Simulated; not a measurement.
The numbers below are computed, except where a source is named.
Species: At3+. Configuration: [Xe] 4f13 5d10 6s2 6p3 (not the ground configuration).

Level of theory: scalar-relativistic Kohn-Sham, SCAN, spin-polarised, spherical densities, finite nucleus; open shells are filled with parallel spins first (spin-orbit coupling, left out, can overturn this in heavy ions); meta-GGA in the generalised Kohn-Sham scheme; Fermi nuclear charge, rms radius 5.5391 fm (a radial shooting solver on a logarithmic mesh with Libxc functionals).

Energy parts (Ry):
part                        energy
total                  -45707.8766
kinetic                 52190.3857
electron-nucleus      -114209.2557
Hartree                 17131.6945
exchange-correlation     -820.7011

Orbitals (lengths in bohr, moments of r in powers of bohr; r(max) is where P^2 peaks):
| orbital | occ. | eigenvalue (Ry) | <r^4> | r(max) |
|---|---|---|---|---|
| 1s up | 1 | -7057.526 | 2.957e-07 | 0.009300 |
| 1s down | 1 | -7057.520 | 2.957e-07 | 0.009300 |
| 2s up | 1 | -1285.256 | 0.00004196 | 0.05429 |
| 2s down | 1 | -1285.247 | 0.00004196 | 0.05429 |
| 2p up | 3 | -1093.745 | 0.00003573 | 0.04555 |
| 2p down | 3 | -1093.735 | 0.00003573 | 0.04555 |
| 3s up | 1 | -317.9656 | 0.001492 | 0.1531 |
| 3s down | 1 | -317.8896 | 0.001491 | 0.1531 |
| 3p up | 3 | -263.3590 | 0.001698 | 0.1540 |
| 3p down | 3 | -263.2748 | 0.001696 | 0.1540 |
| 3d up | 5 | -209.9886 | 0.001309 | 0.1259 |
| 3d down | 5 | -209.9159 | 0.001307 | 0.1258 |
| 4s up | 1 | -78.46914 | 0.03134 | 0.3430 |
| 4s down | 1 | -78.31938 | 0.03138 | 0.3430 |
| 4p up | 3 | -60.43733 | 0.04217 | 0.3626 |
| 4p down | 3 | -60.29586 | 0.04224 | 0.3627 |
| 4d up | 5 | -40.28823 | 0.05490 | 0.3672 |
| 4d down | 5 | -40.14782 | 0.05506 | 0.3673 |
| 4f up | 7 | -18.39345 | 0.07459 | 0.3257 |
| 4f down | 6 | -18.24218 | 0.07523 | 0.3259 |
| 5s up | 1 | -17.05493 | 0.6538 | 0.7300 |
| 5s down | 1 | -17.01931 | 0.6600 | 0.7308 |
| 5p up | 3 | -11.74843 | 1.096 | 0.8094 |
| 5p down | 3 | -11.73010 | 1.094 | 0.8116 |
| 5d up | 5 | -5.75080 | 2.821 | 0.9378 |
| 5d down | 5 | -5.70909 | 2.687 | 0.9396 |
| 6s up | 1 | -3.83976 | 19.15 | 1.650 |
| 6s down | 1 | -3.60953 | 17.88 | 1.627 |
| 6p up | 3 | -2.65214 | 38.52 | 1.947 |

The highest occupied level is 6p up at -36.084 eV. The density falls to 0.001 e/bohr^3 at r = 3.76 bohr.

Empty levels of this run are not shown, since the potential may be unsettled where no density lies.

The calculation behind this took 0.47 s of wall time on one thread (processor not recorded).
